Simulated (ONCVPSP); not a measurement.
**Nd (Z = 60): ONCV pseudisation with PBE, scalar-relativistic reference atom.**

* Element: neodymium
* Generator: ONCVPSP 4.0.1
* Type: optimised norm-conserving Vanderbilt (ONCV)
* Functional: PBE
* Relativity: scalar-relativistic
* Frozen core: [Kr] 4d10
* Valence charge: 14
* Reference configuration: 4f4 5s2 5p6 6s0.5 (charge +1.5)
* Partial waves: 5s+6s: rc 2.00 bohr, ncon 4, nbas 7, qcut 5.7 1/bohr, 2 projectors; 5p: rc 2.50 bohr, ncon 4, nbas 9, qcut 6.8 1/bohr, 3 projectors, debl 2.1 Ha; d scattering state at 0.4 Ha: rc 2.10 bohr, ncon 3, nbas 6, qcut 5.2 1/bohr, 1 projector; 4f: rc 1.20 bohr, ncon 3, nbas 8, qcut 13.3 1/bohr, 2 projectors, debl 2.9 Ha
* Local potential: polynomial inside 1.10 bohr (lpopt 3, dvloc0 0 Ha)
* Core correction: Teter function, fcfact 1.75, rcfact 1

In the d channel the program set the typed energies aside and used 0.050 Ha.

All-electron outer shells of the reference configuration (PBE, scalar-relativistic, ld1.x):

```json
{"shell": "5s", "level (eV)": "-49.81", "outermost node (bohr)": "0.72", "outermost maximum (bohr)": "1.32"}
{"shell": "5p", "level (eV)": "-31.40", "outermost node (bohr)": "0.77", "outermost maximum (bohr)": "1.50"}
{"shell": "4f", "level (eV)": "-10.99", "outermost node (bohr)": "–", "outermost maximum (bohr)": "0.67"}
{"shell": "6s", "level (eV)": "-10.77", "outermost node (bohr)": "1.76", "outermost maximum (bohr)": "3.42"}
```

Calculated quality:

| Property | Result |
| --- | --- |
| Cutoffs needed | 76 Ha and 83 Ha (the cutoffs (Ha) at which the residual kinetic energy of the hardest occupied pseudo-wave falls to 1 and 0.1 mHa per electron) |
| Ghost test | ghosts flagged at negative energy: s at -55.9 eV; GHOST(+) flagged for p at 221.1 eV; a true bound ghost makes a file unfit for plane-wave use |
| Configuration tests | tests left out (the all-electron energies of this program are off by 10 to 40 meV for near-neutral 4f atoms) |
| rms error of d²Exc/dni dnj | 9.26 mHa without and 7.75 mHa with the model core |

Generation and tests took about 5.9 s on one core of a shared server CPU.
